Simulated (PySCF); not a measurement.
A mixed set of molecules.

All values: PBE0/def2-SVPD (PySCF) at GFN2-xTB geometries, gas phase, one conformer each. Core orbitals are frozen in the response; Δα² is half the sum of the squared differences of the principal polarisabilities.

(1) Rank by HOMO–LUMO gap, lowest first.
A. `C=CCC(=C)O[SiH3]`
B. `C(F)(F)(F)OCC(=O)OC`
C. `C#CP(C)CCC`
D. `C[S@@](C[C@@H](C)F)=O`
E. `n1sncc1O[SiH3]`
F. `O=[N+]([O-])c1cccc(F)c1`

(2) Rank by dipole moment, lowest first.
A. `[CH3:1][O:2][C:3](=[O:4])[CH2:5][O:6][C:7]([F:8])([F:9])[F:10]` with C1–O2–C3–O4 0°, O2–C3–C5–O6 166°, C3–C5–O6–C7 -84°
B. `[CH3:1][C@@H:2]([F:3])[CH2:4][S@:5]([CH3:6])=[O:7]` with C1–C2–C4–S5 148°, C2–C4–S5–C6 75°
C. `[CH:1]#[C:2][P:3]([CH3:4])[CH2:5][CH2:6][CH3:7]` with C2–P3–C5–C6 74°, P3–C5–C6–C7 180°
D. `[SiH3:1][O:2][c:3]1[cH:4][n:5][s:6][n:7]1` with Si1–O2–C3–C4 180°

Results:

(1) F (5.23 eV), E (5.88 eV), A (6.55 eV), C (6.81 eV), D (7.34 eV), B (8.30 eV).

(2) C (1.29 D), D (1.59 D), B (2.95 D), A (4.10 D).

All values together:

```
                 SMILES     formula  μ (D)  HOMO (eV)  LUMO (eV)  α (Å³)  Δα (Å³)  electrons  α per electron (Å³)
             C#CP(C)CCC      C6H11P   1.29      -6.71       0.11   14.53     4.26         62                0.234
O=[N+]([O-])c1cccc(F)c1    C6H4FNO2   4.05      -8.14      -2.91   12.59     8.68         72                0.175
       C=CCC(=C)O[SiH3]    C5H10OSi   1.21      -6.72      -0.17   13.41     5.27         62                0.216
         [SiH3]Oc1cnsn1  C2H4N2OSSi   1.59      -7.39      -1.52   12.03     6.07         68                0.177
           C#CP(C)C(C)C      C6H11P   1.40      -6.69       0.14   14.48     5.18         62                0.234
      COC(=O)COC(F)(F)F    C4H5F3O3   4.10      -8.65      -0.35    9.26     2.96         80                0.116
   C[C@@H](F)C[S@](C)=O     C4H9FOS   2.95      -6.88       0.46   11.23     2.79         66                0.170
```

Conformers: `[CH:1]#[C:2][P:3]([CH3:4])[CH2:5][CH2:6][CH3:7]` with C2–P3–C5–C6 74°, P3–C5–C6–C7 180°; `[CH2:1]=[CH:2][CH2:3][C:4](=[CH2:5])[O:6][SiH3:7]` with C1–C2–C3–C4 -118°, C2–C3–C4–C5 -100°, C3–C4–O6–Si7 -14°; `[SiH3:1][O:2][c:3]1[cH:4][n:5][s:6][n:7]1` with Si1–O2–C3–C4 180°; `[CH:1]#[C:2][P:3]([CH3:4])[CH:5]([CH3:6])[CH3:7]` with C2–P3–C5–C6 -70°; `[CH3:1][O:2][C:3](=[O:4])[CH2:5][O:6][C:7]([F:8])([F:9])[F:10]` with C1–O2–C3–O4 0°, O2–C3–C5–O6 166°, C3–C5–O6–C7 -84°; `[CH3:1][C@@H:2]([F:3])[CH2:4][S@:5]([CH3:6])=[O:7]` with C1–C2–C4–S5 148°, C2–C4–S5–C6 75°.

How closely does the mean polarisability follow the number of electrons in this set?

The correlation coefficient is -0.87; α per electron runs from 0.116 to 0.234 Å³.

Timing: 7 timed runs behind this (TDDFT PBE0/def2-SVPD; inputs of 11 to 18 atoms) took 22 s to 2.4 min of wall time each (median 39 s), on one thread of various AMD EPYC and Arm Neoverse processors (where recorded). Some hosts were shared with other jobs.
